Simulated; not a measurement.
`O[Si]1(F)CS1` + `[CH3][Mg][F]` → `C[Si]1(F)CS1` + `[OH][Mg][F]`  (redistribution)

Program: an electronic-structure code. Geometries: PBE0-D4/def2-TZVP. ΔE: electronic, gas phase. CBS: MP2 limit from def2 TZ/QZ plus the TZ coupled-cluster correction, frozen cores. DFT in def2-TZVPP. B3LYP here is the variant with VWN-RPA as its local correlation; programs differ in this. For Mg outer-core shells are correlated without core-valence functions, which leaves a few kJ/mol of doubt a bond. Each species was taken in one conformer, which may not be the lowest.

| level | ΔE (kcal/mol) | difference from CCSD(T)/CBS |
| --- | --- | --- |
| PBE-D4 | -7.6 | 0.7 |
| r2SCAN-D4 | -8.5 | -0.2 |
| PBE0-D4 | -8.0 | 0.3 |
| B3LYP-D4 | -7.9 | 0.4 |
| ωB97X-V | -8.8 | -0.5 |
| ωB97M-V | -7.7 | 0.6 |
| B2PLYP | -7.9 | 0.4 |
| PBE | -7.3 | 1.0 |
| r2SCAN | -8.4 | -0.1 |
| PBE0 | -7.7 | 0.6 |
| B3LYP | -7.4 | 0.9 |
| HF/def2-TZVPP | -7.4 | 0.9 |
| MP2/def2-TZVPP | -8.8 | -0.5 |
| SCS-MP2/def2-TZVPP | -8.5 | -0.2 |
| CCSD/def2-TZVPP | -7.6 | 0.7 |
| CCSD(T)/def2-TZVPP | -7.4 | 0.9 |
| HF/def2-QZVPP | -7.8 | 0.5 |
| MP2/def2-QZVPP | -9.4 | -1.1 |
| SCS-MP2/def2-QZVPP | -9.2 | -0.9 |
| HF/CBS(def2) | -7.9 | 0.4 |
| MP2/CBS(def2) | -9.7 | -1.4 |
| CCSD/CBS(def2) | -8.5 | -0.2 |
| CCSD(T)/CBS | -8.3 | 0 |

Largest T1 diagnostic among the species: 0.012.

CCSD(T)/CBS has its own doubt, a few kJ/mol and more with outer-core shells, so smaller differences from it don't rank the levels.

Wall times of runs on species here (4 to 10 atoms): PBE-D4/def2-TZVPP single point (4 runs), 0.65 to 3.3 s each; r2SCAN-D4/def2-TZVPP single point (4 runs), 1.1 to 6.5 s each; PBE0-D4/def2-TZVP vibrational analysis (3 runs), 8 s to 2.7 min each; CCSD(T)/def2-TZVPP single point (4 runs), 2.8 s to 2.3 min each. They ran on 2 to 4 threads of Arm Neoverse V1 or Arm Neoverse V2 (where recorded). Some hosts were shared with other jobs. The program was a development build.
